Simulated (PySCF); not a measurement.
H$_{3}$F$_{2}$GaGe (SMILES [F][Ga]([F])[GeH3]), singlet, geometry from GFN2-xTB (such geometries of metal compounds can be far from the true shape); B3LYP/6-31G, IEF-PCM(toluene) (PySCF).

PySCF was given this input:
```python
from pyscf import gto, scf, dft, solvent

mol = gto.Mole()
mol.atom = '''
    Ga    0.38946353   -0.43742440    0.56022894
    F     2.10025903   -0.88970022    0.46200706
    F    -0.35205624   -1.05384472    2.04683439
    Ge   -0.77362742    0.86407436   -1.11143100
    H    -1.62265813    1.90395735   -0.44023233
    H     0.22636424    1.53159067   -2.00714691
    H    -1.65482345   -0.03386708   -1.93349873
'''
mol.basis = '6-31g'
mol.verbose = 4
mol.build()

mf = dft.RKS(mol)
mf.xc = 'b3lyp'
mf = mf.PCM()
mf.with_solvent.method = 'IEF-PCM'
mf.with_solvent.eps = 2.3741
mf.kernel()
```

The log (banner, timings and long lists left out):

```
PySCF version 2.14.0

[INPUT] verbose = 4
[INPUT] num. atoms = 7
[INPUT] num. electrons = 84
[INPUT] charge = 0
[INPUT] spin (= nelec alpha-beta = 2S) = 0
[INPUT] symmetry False subgroup None
[INPUT] Mole.unit = angstrom
[INPUT] Symbol           X                Y                Z      unit          X                Y                Z       unit  Magmom
[...]
nuclear repulsion = 536.657850541987
number of shells = 38
number of NR pGTOs = 236
number of NR cGTOs = 78
basis = 6-31g
ecp = {}

******** <class 'pyscf.solvent._attach_solvent.PCMRKS'> ********
method = PCMRKS
initial guess = minao
damping factor = 0
level_shift factor = 0
DIIS = <class 'pyscf.scf.diis.CDIIS'>
diis_start_cycle = 1
diis_space = 8
diis_damp = 0
SCF conv_tol = 1e-09
SCF conv_tol_grad = None
SCF max_cycles = 50
direct_scf = True
direct_scf_tol = 1e-13
XC library pyscf.dft.libxc version 7.1.2
    S. Lehtola, C. Steigemann, M. J. T. Oliveira, and M. A. L. Marques,  SoftwareX 7, 1–5 (2018)
XC functionals = b3lyp
    P. J. Stephens, F. J. Devlin, C. F. Chabalowski, and M. J. Frisch,  J. Phys. Chem. 98, 11623 (1994)
radial grids:
    Treutler-Ahlrichs [JCP 102, 346 (1995); DOI:10.1063/1.469408] (M4) radial grids

becke partition: Becke, JCP 88, 2547 (1988); DOI:10.1063/1.454033
pruning grids: <function nwchem_prune>
grids dens level: 3
symmetrized grids: False
atomic radii adjust function: <function treutler_atomic_radii_adjust>
small_rho_cutoff = 0
******** <class 'pyscf.solvent.pcm.PCM'> (In testing) ********

WARN: PCM is an experimental feature. It is still in testing.
Features and APIs may be changed in the future.

lebedev_order = 29 (302 grids per sphere)
eps = 2.3741
frozen = False
Set gradient conv threshold to 3.16228e-05
Initial guess from minao.
tot grids = 99496
PCM E_diel = -0.000834769979729794
Solvent Energy = -0.000834769979729794
init E= -4201.71544194812
[...]
PCM E_diel = -0.0164013195921195
Solvent Energy = -0.0164013195921195
cycle= 1 E= -4202.64084980726  delta_E= -0.925  |g|= 0.939  |ddm|=  2.5
[...]
PCM E_diel = -0.00179787735479186
Solvent Energy = -0.00179787735479186
cycle= 2 E= -4202.01436962599  delta_E= 0.626  |g|=  2.1  |ddm|= 3.49
[...]
PCM E_diel = -0.00871421838131701
Solvent Energy = -0.00871421838131701
cycle= 3 E= -4202.80447626413  delta_E= -0.79  |g|= 0.0248  |ddm|= 2.63
[...]
PCM E_diel = -0.008122979208685
Solvent Energy = -0.008122979208685
cycle= 4 E= -4202.80468310105  delta_E= -0.000207  |g|= 0.0179  |ddm|= 0.0823
[...]
PCM E_diel = -0.00819448513758735
Solvent Energy = -0.00819448513758735
cycle= 5 E= -4202.80473108777  delta_E= -4.8e-05  |g|= 0.00554  |ddm|= 0.019
[...]
PCM E_diel = -0.00822890371333235
Solvent Energy = -0.00822890371333235
cycle= 6 E= -4202.80473543889  delta_E= -4.35e-06  |g|= 0.0015  |ddm|= 0.00558
[...]
PCM E_diel = -0.00823136999159162
Solvent Energy = -0.00823136999159162
cycle= 7 E= -4202.80473578187  delta_E= -3.43e-07  |g|= 0.00073  |ddm|= 0.00195
[...]
PCM E_diel = -0.0082316885708987
Solvent Energy = -0.0082316885708987
cycle= 8 E= -4202.80473587442  delta_E= -9.26e-08  |g|= 6.82e-05  |ddm|= 0.000728
[...]
PCM E_diel = -0.00823171648057852
Solvent Energy = -0.00823171648057852
cycle= 9 E= -4202.80473587546  delta_E= -1.04e-09  |g|= 1.58e-05  |ddm|= 9.89e-05
[...]
PCM E_diel = -0.0082317221376552
Solvent Energy = -0.0082317221376552
cycle= 10 E= -4202.80473587549  delta_E= -2.64e-11  |g|= 5.82e-06  |ddm|= 2.53e-05
[...]
PCM E_diel = -0.00823163721084898
Solvent Energy = -0.00823163721084898
Extra cycle  E= -4202.80473587549  delta_E=    0  |g|= 8.18e-06  |ddm|= 1.53e-05
converged SCF energy = -4202.80473587549
```
